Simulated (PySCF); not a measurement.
Molecule: SMILES Br[SiH2-], [BrH2Si]-.

Atoms are numbered as in `[SiH2-:1][Br:2]`; H(Xn) means a hydrogen on atom n.

Geometry PBE0-D3(BJ)/def2-SVP throughout; GIAO in PySCF 2.14, gas phase, one conformer, non-relativistic; equivalent atoms averaged; functional PBE0.

(1) How do the shifts δ (against TMS, HBr at the same level) depend on the basis set? (ppm; last column core-seconds on shared hosts with different chips, so compare them loosely)

(2) Which nucleus moves most, in ppm?

(3) Taking the largest basis, pcSseg-3 (233 functions), as the yardstick, rank the others by their worst heavy-atom deviation.

Answers

(1) 
| basis set | functions | Si1 | Br2 | H(Si1) | core-s |
| --- | --- | --- | --- | --- | --- |
| STO-3G | 29 | 108.6 | -340.8 | 0.46 | 0.8 |
| pcSseg-0 | 42 | -4.3 | -691.3 | 5.36 | 1.3 |
| 6-31G | 44 | 38.7 | -572.9 | 5.48 | 1.7 |
| 6-31G* | 54 | 10.2 | -510.7 | 5.28 | 2 |
| cc-pVDZ | 55 | -7.7 | -476.9 | 5.01 | 2.2 |
| def2-SVP | 60 | -14.0 | -500.2 | 4.95 | 1.9 |
| pcSseg-1 | 75 | -8.3 | -519.7 | 5.22 | 3 |
| aug-cc-pVDZ | 81 | -1.7 | -413.6 | 5.59 | 3 |
| def2-TZVP | 97 | -15.1 | -454.4 | 5.40 | 3.6 |
| cc-pVTZ | 105 | -6.1 | -449.1 | 5.17 | 4.4 |
| pcSseg-2 | 134 | -12.8 | -443.2 | 5.42 | 4.2 |
| pcSseg-3 | 233 | -14.4 | -433.7 | 5.43 | 13 |

(2) Br2 (bromine bonded to Si): from -691.3 ppm with pcSseg-0 to -340.8 ppm with STO-3G. The smallest spread is 5.13 ppm, at H(Si1).

(3) pcSseg-2 9.5 ppm (134 functions), cc-pVTZ 15.4 ppm (105 functions), aug-cc-pVDZ 20.1 ppm (81 functions), def2-TZVP 20.7 ppm (97 functions), cc-pVDZ 43.2 ppm (55 functions), def2-SVP 66.5 ppm (60 functions), 6-31G* 77.0 ppm (54 functions), pcSseg-1 86.0 ppm (75 functions), STO-3G 123.1 ppm (29 functions), 6-31G 139.2 ppm (44 functions), pcSseg-0 257.6 ppm (42 functions).

Relativistic effects, spin–orbit coupling among them, are left out; they matter for Br and for the light atoms bonded to it.

A small basis that lands close on one nucleus may do so by chance; judge by the trend and by all nuclei.
